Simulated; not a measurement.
All-electron atom: Cd3+ in [Kr] 4d8 5d1 (not the ground configuration). All-electron calculation, Dirac Kohn-Sham, LDA (Slater exchange, Perdew-Wang correlation), spin-unpolarised, spherical densities, finite nucleus; open shells fill j = l - 1/2 first; Fermi nuclear charge, rms radius 4.6087 fm. Program: a radial shooting solver on a logarithmic mesh with Libxc functionals.

Radial electron density D(r) = 4 pi r^2 rho(r):

```
   r/bohr * D(r) (the largest magnitude, 77.5, reaches the edge; | marks zero)
 0.005278 |             *
 0.006145 |                 *
 0.007097 |                    *
 0.008262 |                        *
 0.009541 |                            *
  0.01102 |                                *
  0.01283 |                                    *
  0.01481 |                                       *
  0.01725 |                                          *
  0.01992 |                                           *
    0.023 |                                           *
  0.02678 |                                          *
  0.03093 |                                        *
    0.036 |                                      *
  0.04158 |                                     *
  0.04802 |                                      *
   0.0559 |                                         *
  0.06456 |                                             *
  0.07516 |                                                  *
   0.0868 |                                                      *
   0.1002 |                                                      *
   0.1167 |                                                  *
   0.1348 |                                             *
   0.1557 |                                       *
   0.1812 |                                    *
   0.2093 |                                      *
   0.2436 |                                          *
   0.2814 |                                            *
   0.3249 |                                         *
   0.3783 |                                 *
   0.4369 |                       *
   0.5086 |               *
   0.5873 |            *
   0.6783 |            *
   0.7897 |             *
    0.912 |             *
    1.062 |          *
    1.226 |       *
    1.416 |    *
    1.648 |  *
    1.904 |*
    2.216 |*
     2.56 *
    2.956 *
    3.441 *
    3.974 *
    4.627 *
    5.343 *
    6.171 *
    7.184 *
    8.297 *
    9.659 *
```

D(r) has 4 maxima, at r = 0.0214, 0.0940, 0.279, 0.828 bohr, and minima at 0.0423, 0.183, 0.621 bohr, inside which lie 2.03, 11.17, 29.04 electrons.

The calculation behind this took 0.16 s of wall time on one thread (processor not recorded).
